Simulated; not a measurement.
Reaction (formal loss of a carbene): `C[O][Zn][NH2]` → `[CH2]` (triplet) + `[NH2][Zn][OH]`

Isolated molecules relaxed with PBE0-D4/def2-TZVP; ΔE leaves out vibrations. CCSD(T)/CBS is the MP2 limit (def2-TZVPP, def2-QZVPP) plus CCSD(T) − MP2 in def2-TZVPP, frozen cores. This one scheme is used for every species. DFT in def2-TZVPP. B3LYP here is the variant with VWN-RPA as its local correlation; programs differ in this. Triplets are unrestricted, without spin–orbit coupling. Scalar relativity is left out up to krypton. Each species was taken in one conformer, which may not be the lowest.

```
             level  ΔE (kcal/mol)  difference from CCSD(T)/CBS
         r2SCAN-D4           83.6                         -4.1
          B3LYP-D4           88.1                          0.4
        r2SCAN0-D4           82.3                         -5.4
          BHLYP-D4           85.4                         -2.3
           ωB97M-V           89.2                          1.5
           r2SCANh           82.7                         -5.0
RPA@PBE/def2-TZVPP           85.6                         -2.1
   CCSD/def2-TZVPP           83.4                         -4.3
CCSD(T)/def2-TZVPP           85.8                         -1.9
    CCSD/CBS(def2)           85.3                         -2.4
       CCSD(T)/CBS           87.7                            0
```

Largest T1 diagnostic among the species: 0.017.

In def2-TZVPP, CCSD(T) changes the Hartree–Fock value by +29.4 kcal/mol (the triples alone add +2.4 kcal/mol) and MP2 changes it by +30.9 kcal/mol. At CCSD(T), def2-SVP lies +1.6 kcal/mol from the extrapolated value and def2-TZVPP −1.9 kcal/mol.

CCSD(T)/CBS has its own doubt, a few kJ/mol, so smaller differences from it don't rank the levels.

Wall-clock times of runs on species here (3 to 9 atoms): CCSD(T)/def2-SVP single point, 0.46 s on 2 threads; r2SCAN-D4/def2-TZVPP single point (3 runs), 0.91 to 3.4 s each on 2 to 4 threads; B97M-V/def2-TZVPP single point (3 runs), 1.1 to 4.4 s each on 2 to 4 threads; PBE0-D4/def2-TZVP vibrational analysis (3 runs), 1.9 to 65 s each on 2 to 4 threads. They ran on AMD EPYC 7R13 or AMD EPYC 9R45 (where recorded). Some hosts were shared with other jobs. The program was a development build.
